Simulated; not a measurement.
One group Y is varied and pulled off as a radical: drum (HSn)5(YSn)O6(HCO2)6. All species are isolated molecules in the gas phase. Each species was relaxed from one start; no search for lower structures was made at this level. In the def2 sets, heavy atoms carry core potentials. Strings in code marks are SMILES.

The HOMO from two functionals at the same geometries (PBE-D3(BJ)/def2-SVP), both: PBE-D3(BJ)/def2-SVP and PBE0-D3(BJ)/def2-SVP.

```csv
species,PBE-D3(BJ)/def2-SVP (eV),PBE0-D3(BJ)/def2-SVP (eV)
Y = methyl (drum (HSn)5(methylSn)O6(HCO2)6),-6.66,-8.08
Y = isopropyl (drum (HSn)5(isopropylSn)O6(HCO2)6),-6.34,-7.58
Y = n-butyl,-6.50,-7.80
Y = tert-butyl (drum (HSn)5(tert-butylSn)O6(HCO2)6),-6.23,-7.43
Y = allyl (drum (HSn)5(allylSn)O6(HCO2)6),-6.01,-7.09
Y = benzyl (drum (HSn)5(benzylSn)O6(HCO2)6),-5.68,-6.64
```

Over these rows, drawn at random from the members with no instability flagged (it was tested for open shells, ions and some series alone), PBE minus PBE0-D3(BJ): mean +1.20 eV, from +0.96 eV to +1.42 eV.
